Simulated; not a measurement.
Reactions of `N[SiH2][SiH](N)F`.

Isolated molecules relaxed with PBE0-D4/def2-TZVP; ΔE leaves out vibrations. CCSD(T)/CBS is the MP2 limit (def2-TZVPP, def2-QZVPP) plus CCSD(T) − MP2 in def2-TZVPP, frozen cores. This one scheme is used for every species. For Ge outer-core shells are correlated without core-valence functions, which leaves a few kJ/mol of doubt a bond. Scalar relativity is left out up to krypton. One conformer a species, not always the lowest.

Q: Order these by ΔE at CCSD(T)/CBS, lowest first. (Best estimate.)
A. `N[SiH2][SiH](N)F` + `OC#[C][GeH3]` → `N[SiH](F)[SiH2]O` + `NC#[C][GeH3]`
B. `N[SiH2][SiH](N)F` + `OBF` → `N[SiH2]OBF` + `N[SiH2]F`
C. `N[SiH2][SiH](N)F` + `BB(C)OC` → `B[SiH](F)[SiH2]N` + `COB(C)N`
D. `N[SiH2][SiH](N)F` + `O=C[SiH2][SiH2]F` → `N[SiH](F)[SiH2]F` + `N[SiH2][SiH2]C=O`
E. `N[SiH2][SiH](N)F` + `BC(F)BC` → `B[C@@H](F)[Si@@H](N)F` + `CB[SiH2]N`

A: B (-1.29 eV), A (-0.80 eV), C (-0.42 eV), D (+0.03 eV), E (+0.28 eV).

Largest T1 diagnostic: 0.015, for `O=C[SiH2][SiH2]F`.

Wall times of runs on species here: CCSD(T)/def2-TZVPP single point (16 runs), 9.5 s to 9.4 min each. They ran on 2 to 4 threads of various Arm Neoverse and Intel Xeon processors (where recorded). Some shared hosts; development build.
